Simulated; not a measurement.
A short molecular-dynamics run on CH$_{6}$O$_{2}$Si$_{2}$ (`[SiH3]OC1O[SiH2]1`).

```yaml
crystal:
  periodic: [false, false, false]
  atoms:
    - {symbol: Si, position_ang: [-1.843525, 0.194687, 0.176823]}
    - {symbol: O, position_ang: [-0.512769, -0.282815, 1.029832]}
    - {symbol: C, position_ang: [0.750538, 0.174789, 0.714615]}
    - {symbol: O, position_ang: [1.754450, -0.841578, 0.824388]}
    - {symbol: Si, position_ang: [1.671456, -0.359666, -0.775144]}
    - {symbol: H, position_ang: [-2.083857, 1.654747, 0.325983]}
    - {symbol: H, position_ang: [-1.647792, -0.104245, -1.268126]}
    - {symbol: H, position_ang: [-2.982223, -0.570200, 0.730888]}
    - {symbol: H, position_ang: [1.012865, 1.066632, 1.286459]}
    - {symbol: H, position_ang: [2.855580, 0.349401, -1.308469]}
    - {symbol: H, position_ang: [1.090477, -1.338751, -1.716648]}
basis:
  gaussian: {orbitals: def2-SVP}
hamiltonian: {xc: {name: BLYP}, dispersion: d4}
md: {timestep: 2 fs, n_steps: 30, ensemble: nvt_nose_hoover, temperature: 500, initial_velocities: maxwell_boltzmann, seed: 884}
```

```sh
$ dft run in.yaml --threads 4 --pin off --events-out ev --progress --plain --max-ram 10444MiB
```

| step | time (fs) | potential energy (eV) | kinetic (eV) | T (K) | conserved (eV) |
| --- | --- | --- | --- | --- | --- |
| 0 | 0.0 | -20973.5896 | 0.5817 | 500 | -20973.0079 |
| 1 | 2.0 | -20973.4608 | 0.4871 | 419 | -20972.9737 |
| 2 | 4.0 | -20973.3113 | 0.3553 | 305 | -20972.9561 |
| 3 | 6.0 | -20973.4019 | 0.4181 | 359 | -20972.9840 |
| 4 | 8.0 | -20973.3699 | 0.3931 | 338 | -20972.9773 |
| 5 | 10.0 | -20973.2943 | 0.3163 | 272 | -20972.9788 |
| 6 | 12.0 | -20973.2348 | 0.2730 | 235 | -20972.9630 |
| 7 | 14.0 | -20973.3165 | 0.3451 | 297 | -20972.9732 |
| 8 | 16.0 | -20973.4262 | 0.4371 | 376 | -20972.9917 |
| 9 | 18.0 | -20973.3092 | 0.3375 | 290 | -20972.9751 |
| 10 | 20.0 | -20973.2468 | 0.2992 | 257 | -20972.9519 |
| 11 | 22.0 | -20973.4437 | 0.4557 | 392 | -20972.9934 |
| 12 | 24.0 | -20973.3973 | 0.4251 | 365 | -20972.9791 |
| 13 | 26.0 | -20973.2601 | 0.3065 | 263 | -20972.9617 |
| 14 | 28.0 | -20973.2877 | 0.3236 | 278 | -20972.9733 |
| 15 | 30.0 | -20973.3397 | 0.3763 | 323 | -20972.9741 |
| 16 | 32.0 | -20973.3510 | 0.3730 | 321 | -20972.9905 |
| 17 | 34.0 | -20973.2159 | 0.2688 | 231 | -20972.9611 |
| 18 | 36.0 | -20973.2377 | 0.2886 | 248 | -20972.9645 |
| 19 | 38.0 | -20973.3947 | 0.4212 | 362 | -20972.9909 |
| 20 | 40.0 | -20973.3084 | 0.3487 | 300 | -20972.9794 |
| 21 | 42.0 | -20973.1958 | 0.2584 | 222 | -20972.9591 |
| 22 | 44.0 | -20973.3238 | 0.3675 | 316 | -20972.9802 |
| 23 | 46.0 | -20973.3699 | 0.4121 | 354 | -20972.9844 |
| 24 | 48.0 | -20973.2847 | 0.3447 | 296 | -20972.9695 |
| 25 | 50.0 | -20973.2411 | 0.3003 | 258 | -20972.9728 |
| 26 | 52.0 | -20973.2940 | 0.3653 | 314 | -20972.9634 |
| 27 | 54.0 | -20973.4149 | 0.4567 | 393 | -20972.9965 |
| 28 | 56.0 | -20973.2200 | 0.2980 | 256 | -20972.9636 |
| 29 | 58.0 | -20973.1336 | 0.2271 | 195 | -20972.9505 |
| 30 | 60.0 | -20973.3042 | 0.3554 | 305 | -20972.9958 |

Velocities are drawn at the set temperature; a run this short doesn't reach equilibrium.

Frames (Å, forces in eV/Å):

```xyz
11
time=0.0 fs
Si   -1.844    0.195    0.177   -0.896    0.225   -0.451
O    -0.513   -0.283    1.030    0.290   -0.489    0.683
C     0.751    0.175    0.715   -0.082    0.169    0.206
O     1.754   -0.842    0.824    0.499   -0.744    1.266
Si    1.671   -0.360   -0.775    0.215    0.194   -1.587
H    -2.084    1.655    0.326   -0.069    0.271    0.024
H    -1.648   -0.104   -1.268    0.014   -0.048   -0.263
H    -2.982   -0.570    0.731   -0.218   -0.118    0.076
H     1.013    1.067    1.286    0.140    0.575    0.314
H     2.856    0.349   -1.308    0.212    0.120   -0.101
H     1.090   -1.339   -1.717   -0.104   -0.156   -0.168
11
time=4.0 fs
Si   -1.843    0.196    0.161   -1.104    0.860    1.837
O    -0.496   -0.297    1.053   -0.364    0.007   -0.077
C     0.762    0.164    0.706   -0.139    2.323    1.982
O     1.750   -0.841    0.853    0.682   -0.513    0.286
Si    1.656   -0.353   -0.782    0.641   -0.601   -2.257
H    -2.108    1.770    0.302    0.040   -1.311    0.113
H    -1.576    0.033   -1.233    0.139   -0.407   -1.413
H    -2.934   -0.732    0.768    0.425    0.776   -0.564
H     1.009    1.163    1.294   -0.240   -1.430   -0.853
H     2.898    0.297   -1.383   -0.383   -0.129    0.313
H     1.022   -1.337   -1.793    0.303    0.424    0.632
11
time=8.0 fs
Si   -1.847    0.202    0.153    0.724   -0.052   -0.188
O    -0.483   -0.311    1.076   -0.952    0.539   -0.727
C     0.772    0.177    0.719   -0.728   -1.378    0.009
O     1.752   -0.846    0.885    0.622    0.110   -0.773
Si    1.645   -0.350   -0.800    0.550   -0.629   -0.643
H    -2.129    1.706    0.295   -0.140   -0.579    0.263
H    -1.493    0.113   -1.369   -0.341   -0.276    0.833
H    -2.834   -0.786    0.727   -0.224    0.478   -0.419
H     0.980    1.091    1.201    0.597    1.770    1.104
H     2.891    0.230   -1.415   -0.128    0.063    0.265
H     0.993   -1.280   -1.783    0.019   -0.044    0.278
11
time=12.0 fs
Si   -1.848    0.207    0.145    2.325   -1.389   -1.019
O    -0.479   -0.320    1.092   -0.913    0.955   -0.960
C     0.775    0.182    0.737    0.332    0.460    0.889
O     1.760   -0.850    0.910    0.230    0.670   -1.398
Si    1.636   -0.350   -0.821    0.249   -0.224    1.410
H    -2.175    1.574    0.331   -0.544    1.544    0.490
H    -1.456    0.149   -1.400   -0.397   -0.215    1.160
H    -2.774   -0.778    0.627   -1.147   -0.508    0.067
H     1.017    1.190    1.222   -0.143   -0.865   -0.116
H     2.869    0.174   -1.410    0.478    0.354   -0.055
H     0.963   -1.235   -1.737   -0.470   -0.783   -0.468
11
time=16.0 fs
Si   -1.837    0.206    0.132    0.136   -0.441    1.601
O    -0.483   -0.320    1.099   -0.686    1.037   -0.857
C     0.780    0.188    0.764    0.650    0.370    0.564
O     1.770   -0.847    0.921   -0.074    0.867   -1.623
Si    1.628   -0.352   -0.836   -0.065   -0.614    1.268
H    -2.291    1.622    0.433    0.089   -0.254    0.059
H    -1.474    0.154   -1.276    0.190   -0.101   -0.802
H    -2.863   -0.822    0.526   -0.061    0.294   -0.186
H     1.044    1.210    1.251   -0.373   -1.247   -0.278
H     2.906    0.165   -1.408   -0.024    0.069    0.039
H     0.877   -1.290   -1.744    0.218    0.019    0.214
11
time=20.0 fs
Si   -1.825    0.202    0.128   -1.461    0.106    2.174
O    -0.494   -0.310    1.098   -0.367    0.789   -0.597
C     0.793    0.194    0.796   -0.290   -2.900   -1.521
O     1.780   -0.836    0.917   -0.142    0.633   -1.482
Si    1.620   -0.357   -0.844   -0.043   -0.563    1.187
H    -2.396    1.649    0.544    0.647   -1.192   -0.421
H    -1.465    0.143   -1.262    0.360    0.115   -1.128
H    -2.968   -0.830    0.401    0.743    0.662   -0.120
H     1.030    1.096    1.265    0.459    2.077    1.303
H     2.942    0.168   -1.400   -0.509   -0.196    0.127
H     0.819   -1.347   -1.724    0.605    0.468    0.479
11
time=24.0 fs
Si   -1.821    0.199    0.134   -0.355   -0.087   -0.885
O    -0.509   -0.292    1.091    0.206    0.235   -0.209
C     0.804    0.175    0.815    0.282    1.229    0.258
O     1.788   -0.820    0.899   -0.100   -0.023   -0.857
Si    1.612   -0.365   -0.845   -0.002    0.197    1.758
H    -2.410    1.512    0.598    0.357    0.037   -0.231
H    -1.409    0.151   -1.394   -0.191    0.307    1.121
H    -2.972   -0.748    0.260    0.179   -0.242    0.196
H     1.053    1.167    1.406   -0.397   -1.444   -0.851
H     2.909    0.145   -1.376   -0.059   -0.002   -0.114
H     0.845   -1.345   -1.641    0.080   -0.208   -0.185
11
time=28.0 fs
Si   -1.818    0.194    0.136    0.742   -0.766   -1.873
O    -0.521   -0.273    1.082    0.746   -0.348    0.199
C     0.818    0.167    0.835   -0.699    0.558   -0.613
O     1.796   -0.803    0.872    0.266   -0.842   -0.082
Si    1.604   -0.371   -0.836   -0.162    0.664    1.731
H    -2.378    1.395    0.625   -0.449    1.804    0.393
H    -1.377    0.203   -1.379   -0.171    0.299    1.015
H    -2.953   -0.704    0.146   -0.496   -0.992    0.307
H     1.029    1.071    1.449    0.075    0.027   -0.173
H     2.868    0.123   -1.370    0.464    0.223   -0.337
H     0.883   -1.373   -1.583   -0.315   -0.626   -0.565
11
time=32.0 fs
Si   -1.813    0.187    0.129   -1.855    0.609    0.753
O    -0.527   -0.256    1.075    1.074   -0.764    0.564
C     0.822    0.164    0.845   -1.272    0.098   -1.124
O     1.806   -0.795    0.845    0.480   -1.382    0.690
Si    1.595   -0.375   -0.819   -0.071    0.061   -0.201
H    -2.393    1.497    0.691    0.223   -0.391   -0.366
H    -1.364    0.301   -1.232    0.441    0.300   -1.187
H    -2.987   -0.789    0.078    0.553    0.041    0.339
H     1.022    1.006    1.489    0.352    0.999    0.368
H     2.884    0.128   -1.409   -0.217   -0.024   -0.008
H     0.885   -1.479   -1.598    0.292    0.454    0.170
11
time=36.0 fs
Si   -1.816    0.182    0.125   -1.690    1.256    0.381
O    -0.522   -0.247    1.073    0.944   -0.859    0.629
C     0.812    0.164    0.842   -0.240    2.149    0.640
O     1.821   -0.799    0.824    0.167   -1.242    1.364
Si    1.586   -0.378   -0.802    0.277    0.024   -1.294
H    -2.383    1.562    0.710    0.259   -1.175   -0.527
H    -1.294    0.444   -1.230    0.089    0.023   -0.527
H    -2.948   -0.877    0.061    0.741    0.466    0.243
H     1.060    1.070    1.565   -0.300   -1.238   -1.377
H     2.871    0.133   -1.451   -0.499   -0.063    0.187
H     0.925   -1.527   -1.595    0.251    0.659    0.281
11
time=40.0 fs
Si   -1.828    0.184    0.123    1.187    1.055   -1.264
O    -0.509   -0.245    1.077    0.167   -0.600    0.349
C     0.797    0.186    0.844   -0.157   -1.371   -1.826
O     1.837   -0.816    0.816   -0.232   -0.623    1.423
Si    1.578   -0.381   -0.792    0.313    0.598   -0.367
H    -2.340    1.465    0.656   -0.499    0.187    0.164
H    -1.212    0.588   -1.308   -0.630   -0.583    1.001
H    -2.807   -0.907    0.079   -0.313   -0.330    0.033
H     1.066    0.992    1.470    0.473    1.649    0.957
H     2.792    0.132   -1.470    0.152    0.290   -0.087
H     0.996   -1.485   -1.557   -0.462   -0.273   -0.383
11
time=44.0 fs
Si   -1.835    0.192    0.114    2.042   -0.192   -0.890
O    -0.493   -0.250    1.084   -0.401   -0.165    0.172
C     0.782    0.199    0.828    1.203    0.279   -0.283
O     1.851   -0.838    0.821   -0.586    0.046    1.031
Si    1.572   -0.380   -0.784    0.311    0.326   -0.122
H    -2.374    1.401    0.628   -0.984    1.133    0.688
H    -1.218    0.649   -1.251   -0.488   -0.597    0.527
H    -2.704   -0.980    0.104   -0.528   -0.344   -0.104
H     1.120    1.085    1.457   -0.398   -0.569   -0.503
H     2.732    0.173   -1.500    0.350    0.384   -0.142
H     1.004   -1.475   -1.570   -0.524   -0.301   -0.374
11
time=48.0 fs
Si   -1.831    0.198    0.102   -0.605   -0.400    2.527
O    -0.482   -0.256    1.093   -0.673    0.294   -0.049
C     0.781    0.211    0.805    1.258    0.420    0.234
O     1.859   -0.860    0.837   -0.727    0.596    0.325
Si    1.567   -0.378   -0.776    0.575   -0.488   -1.023
H    -2.538    1.470    0.688    0.233   -0.961   -0.248
H    -1.289    0.628   -1.134    0.505    0.219   -1.675
H    -2.673   -1.093    0.114    0.158    0.823   -0.168
H     1.131    1.139    1.404   -0.529   -1.072   -0.618
H     2.714    0.267   -1.546   -0.293   -0.088    0.309
H     0.938   -1.501   -1.633    0.099    0.657    0.386
11
time=52.0 fs
Si   -1.830    0.203    0.101   -0.305   -0.070    1.553
O    -0.476   -0.259    1.102   -0.690    0.703   -0.454
C     0.794    0.223    0.783   -0.327   -2.861   -1.239
O     1.861   -0.876    0.855   -0.692    1.006   -0.302
Si    1.566   -0.379   -0.774    0.634   -0.478   -0.763
H    -2.677    1.416    0.718    0.733   -1.056   -0.480
H    -1.303    0.626   -1.224    0.011   -0.027   -0.240
H    -2.626   -1.095    0.098   -0.015    0.562   -0.180
H     1.083    1.085    1.290    0.734    1.990    1.427
H     2.660    0.352   -1.549   -0.253   -0.254    0.334
H     0.882   -1.439   -1.645    0.169    0.485    0.344
11
time=56.0 fs
Si   -1.829    0.208    0.109    1.572   -0.383   -0.777
O    -0.477   -0.255    1.106   -0.381    0.862   -0.684
C     0.806    0.211    0.751    0.242    0.868    1.684
O     1.856   -0.884    0.871   -0.697    1.089   -0.652
Si    1.568   -0.382   -0.776    0.688   -0.011    0.264
H    -2.716    1.216    0.684   -0.139    0.707    0.300
H    -1.311    0.623   -1.361   -0.434   -0.268    1.369
H    -2.587   -1.024    0.054   -0.614   -0.750   -0.217
H     1.103    1.206    1.315   -0.309   -1.613   -0.688
H     2.573    0.404   -1.507    0.456    0.099   -0.125
H     0.843   -1.312   -1.614   -0.384   -0.600   -0.476
11
time=60.0 fs
Si   -1.821    0.209    0.114    0.688   -1.789   -0.598
O    -0.482   -0.244    1.104   -0.158    0.782   -0.609
C     0.820    0.205    0.738   -0.718   -0.365    1.207
O     1.844   -0.881    0.881   -0.468    0.817   -0.839
Si    1.574   -0.385   -0.778    0.354   -0.290   -0.233
H    -2.776    1.113    0.694   -0.371    1.163    0.563
H    -1.378    0.584   -1.309   -0.021    0.139    0.636
H    -2.626   -1.044   -0.021   -0.020   -0.151   -0.067
H     1.092    1.135    1.266    0.204    0.038    0.246
H     2.548    0.467   -1.479    0.479   -0.040   -0.154
H     0.757   -1.258   -1.641    0.032   -0.303   -0.153
```

Run time 35 s (4 threads of an Arm Neoverse V2 on a shared host); peak host memory 0.15 GiB.
